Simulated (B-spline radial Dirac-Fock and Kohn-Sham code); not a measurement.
# Internal conversion coefficients of Rf at 26.6 keV

Z = 104 (rutherfordium), transition energy 26.6 keV. The computed values come from an atomic code on a B-spline grid: a Dirac-Hartree-Slater potential of the neutral atom with a Latter tail (no hole, which puts coefficients of high multipoles low close above an edge), finite nucleus with surface currents. The K shell is not open to conversion at this energy. Subshells that would emit electrons below 1 keV are left out.

The run's input, task.json:

```json
{"items": [{
  "Z": 104,
  "q": 0,
  "cfg": [[1, 0, 2], [2, 0, 2], [2, 1, 6], [3, 0, 2], [3, 1, 6], [3, 2, 10], [4, 0, 2], [4, 1, 6], [4, 2, 10], [4, 3, 14], [5, 0, 2], [5, 1, 6], [5, 2, 10], [5, 3, 14], [6, 0, 2], [6, 1, 6], [6, 2, 2], [7, 0, 2]],
  "A": 267,
  "rrms": 5.9532,
  "do": "conversion",
  "gamma": [26.6],
  "edges": {"L3": 22907.42, "M1": 8160.4, "M2": 7738.15, "M3": 6009.08, "M4": 5335.98, "M5": 5013.52, "N1": 2236.96, "N2": 2034.32, "N3": 1554.25, "N4": 1232.73, "N5": 1149.17, "N6": 724.29, "N7": 700.32, "O1": 534.75, "O2": 447.75, "O3": 318.25, "O4": 190.03, "O5": 170.95, "P1": 82.15}
}]}
```

Command: `python xray2_run.py task.json out`

```
subshell  electron energy (keV)        E5        M1      M2        M4        M5
      L3                   3.69  2.56e+07      1.86   24400  5.47e+08  7.96e+09
      M1                  18.44  1.45e+06       130   13300  1.28e+07  2.65e+08
      M2                  18.86  2.67e+08      21.2     754    394000  7.62e+06
      M3                  20.59  1.43e+08     0.508    7630  3.54e+08  1.76e+10
      M4                  21.26  2.33e+09    0.0794     163  3.58e+06  1.93e+08
      M5                  21.59  2.19e+09    0.0372    4.50  1.11e+08  1.98e+10
      N1                  24.36  1.37e+06      37.3    4040  5.84e+06  1.63e+08
      N2                  24.57  1.50e+08      6.11     246    219000  5.88e+06
      N3                  25.05  6.35e+07     0.146    2260  1.22e+08  7.23e+09
      N4                  25.37  9.70e+08    0.0247    55.5  1.49e+06  9.52e+07
      N5                  25.45  8.87e+08    0.0114    1.50  4.00e+07  7.84e+09
      N6                  25.88  4.83e+07  0.000703  0.0547     96200  1.87e+07
      N7                  25.90  6.95e+07  0.000522  0.0195     93000  1.94e+08
   total                         7.73e+09       212   55100  1.25e+09  6.59e+10
```

Problem. For a pure M5 transition, what fraction of decays emits a photon?

Solution. 1/(1 + α) = 1.52e-11 with the total α = 6.59e+10; the total includes the outer subshells that are not listed.
